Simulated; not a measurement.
`F[CH2][GaH][F]` + `C[SeH]` → `C[Se][GaH][F]` + `CF` at 600 K and 1 bar (ligand exchange at a Ga–C bond).

Gas-phase electronic energies from the program, PBE0-D4/def2-TZVP geometries. CBS: MP2 limit from def2 TZ/QZ plus the TZ coupled-cluster correction, frozen cores. This one scheme is used for every species. For Ga, Se outer-core shells are correlated without core-valence functions, which leaves a few kJ/mol of doubt a bond. Scalar relativity is left out up to krypton. One conformer a species, not always the lowest.

```
         species  CCSD(T)/CBS energy (Eh)  H − E (kJ/mol)  S (J/(mol·K))
`F[CH2][GaH][F]`              -2163.39923           146.7          395.0
        `C[SeH]`              -2441.15625           149.5          312.9
 `C[Se][GaH][F]`              -4464.97288           178.5          436.3
            `CF`               -139.63461           127.6          254.6
```

H − E and S are ideal-gas, rigid-rotor, harmonic terms from PBE0-D4/def2-TZVP, for one conformer and one mirror image of each species. 1 Eh = 2625.50 kJ/mol, R = 8.31446 J/(mol·K).

Task: By hand: ΔE, ΔH, ΔS and ΔG.

Result: ΔE = (-4464.97288) + (-139.63461) − (-2163.39923) − (-2441.15625) = -0.05201 Eh = -136.6 kJ/mol. Δ(H − E) = 178.5 + 127.6 − 146.7 − 149.5 = 9.9, so ΔH = -126.7 kJ/mol. ΔS = 436.3 + 254.6 − 395.0 − 312.9 = -17.0 J/(mol·K). ΔG = -126.7 − 600 × (-17.0)/1000 = -116.5 kJ/mol.

Task: By hand: the equilibrium constant, and the temperature at which ΔG would vanish if ΔH and ΔS stayed fixed.

Result: log₁₀ K = −ΔG/(RT ln 10) = 10.1. ΔG = 0 at ΔH/ΔS = 7453 K, far beyond where these terms or the molecules hold.

ΔH outweighs TΔS. A doubt of 5 kJ/mol in ΔE shifts log₁₀ K by 0.4 here. Other conformers and mirror images would add mixing entropy, several J/(mol·K) or more a flexible species. Modes under 60 cm⁻¹, often nearly free rotors, make the harmonic entropy too high. These are equilibria of isolated gas molecules and say nothing of rates. Largest T1 diagnostic: 0.013 (customary marks: 0.02 for closed shells, 0.045 for open ones).

Wall-clock times of runs on species here (5 to 8 atoms): PBE0-D4/def2-TZVP relaxation (4 runs), 4.2 s to 2 min each; PBE0-D4/def2-TZVP vibrational analysis (4 runs), 7.5 s to 2.2 min each. They ran on 2 to 4 threads of Arm Neoverse V1 (where recorded). Some hosts were shared, and the program was a development build.
